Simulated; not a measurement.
Task: Neutral neptunium, configuration [Rn] 5f4 6d1 7s1 6f1 (not the ground configuration). All-electron calculation, scalar-relativistic Kohn-Sham, SCAN, spin-unpolarised, spherical densities, finite nucleus; meta-GGA in the generalised Kohn-Sham scheme; Fermi nuclear charge, rms radius 5.7436 fm. Program: a radial shooting solver on a logarithmic mesh with Libxc functionals. Some entries of the table are withheld. Estimate them.

| orbital | occ. | eigenvalue (eV) | <r> (bohr) |
|---|---|---|---|
| 1s | 2 | -119157.7 | 0.01344 |
| 2s | 2 | (1) | 0.05637 |
| 2p | 6 | -18560.00 | 0.05268 |
| 3s | 2 | -5700.492 | 0.1454 |
| 3p | 6 | -4628.752 | 0.1499 |
| 3d | 10 | -3709.172 | 0.1366 |
| 4s | 2 | -1474.920 | (2) |
| 4p | 6 | (3) | 0.3390 |
| 4d | 10 | -772.9778 | 0.3519 |
| 4f | 14 | -404.5947 | 0.3474 |
| 5s | 2 | -334.1466 | 0.6539 |
| 5p | 6 | -225.2367 | 0.7353 |
| 5d | 10 | -110.6000 | 0.8613 |
| 6s | 2 | -54.7441 | 1.439 |
| 6p | 6 | -28.7199 | 1.784 |
| 5f | 4 | -8.6203 | (4) |
| 7s | 1 | -7.7894 | 3.668 |
| 6d | 1 | (5) | 2.897 |
| 6f | 1 | -0.3826 | 17.83 |

Result: 
(1) 2s eigenvalue (eV): -22414.74
(2) 4s <r> (bohr): 0.3146
(3) 4p eigenvalue (eV): -1123.640
(4) 5f <r> (bohr): 1.398
(5) 6d eigenvalue (eV): -6.1886

The calculation behind this took 0.18 s of wall time on one thread (processor not recorded).
